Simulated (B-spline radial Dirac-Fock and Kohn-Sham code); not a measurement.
## X-ray lines that fill the M3 vacancy in Th²⁺

System: the Th²⁺ ion in the configuration [Rn] 5f1 6d1, inside a Watson sphere of charge -2 and radius 3 Å (a model of the Madelung potential; inside it an electron's potential energy is raised by 9.6 eV).

Level of theory: one-electron (LDA, Dirac) transition rates at Dirac-Fock energies; a radial atomic solver.

| line | multipole | energy (eV) | width (meV) | share (%) |
| --- | --- | --- | --- | --- |
| M3-M4 | E1 | 560.6 | 0.154 | 0.127 |
| M3-M5 | E1 | 719.2 | 3.12 | 2.56 |
| M3-N1 | E1 | 2717.4 | 18.4 | 15.1 |
| M3-N2 | E2 | 2876.1 | 0.0607 | 0.0498 |
| M3-N3 | E2 | 3079.9 | 0.0510 | 0.0419 |
| M3-N4 | E1 | 3334.6 | 8.99 | 7.38 |
| M3-N5 | E1 | 3372.3 | 67.9 | 55.8 |
| M3-N6 | E2 | 3708.7 | 0.155 | 0.127 |
| M3-N7 | E2 | 3718.0 | 0.918 | 0.754 |
| M3-O1 | E1 | 3755.2 | 4.60 | 3.77 |
| M3-O4 | E1 | 3958.3 | 1.86 | 1.53 |
| M3-O5 | E1 | 3965.1 | 14.3 | 11.8 |
| M3-P1 | E1 | 4006.7 | 0.952 | 0.781 |
| M3-P4 | E1 | 4053.8 | 0.0215 | 0.0177 |
| M3-P5 | E1 | 4054.1 | 0.166 | 0.136 |

The listed lines hold 100.0 % of the radiative rate. The radiative width is 0.122 eV in the length form and 0.121 eV in the velocity form; the two differ because the transition energies are not eigenvalue differences of the potential that gave the orbitals.

Values without a named source are computed, but for edge energies of neutral atoms, which are taken from tables.
